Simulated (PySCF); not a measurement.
F2Sr, charge +1, doublet, at a GFN2-xTB geometry (such geometries of metal compounds can be far from the true shape) (a state made from the parent by changing its charge; the spin is typed, not shown lowest) (core potentials on Sr).

Input for PySCF:
```python
from pyscf import gto, scf, dft

mol = gto.Mole()
mol.atom = '''
    Sr   -0.51111909   -0.11805827   -0.04548426
    F     0.91037426    1.34179717   -0.84459637
    F     1.24768413   -0.84332893    1.03664102
'''
mol.basis = 'def2-svp'
mol.ecp = {'Sr': 'def2-svp'}
mol.charge = 1
mol.spin = 1
mol.verbose = 4
mol.build()

mf = dft.UKS(mol)
mf.xc = 'b97-1'
mf.kernel()
```

Task: What does this run give for the <S^2>, number of basis functions, total energy, Mulliken (on the basis functions themselves) charges in atom order, HOMO energy, nuclear repulsion energy?

Result: 
The <S^2> comes out as 0.761 and the number of basis functions comes out as 51. The total energy comes out as -229.9185 Eh and the Mulliken (on the basis functions themselves) charges in atom order is Sr1 1.42, F2 -0.21, F3 -0.21. The HOMO energy is -14.50 eV and the nuclear repulsion energy is 58.2849 Eh.

These values belong to the state on which the SCF converged, which isn't shown to be the lowest.
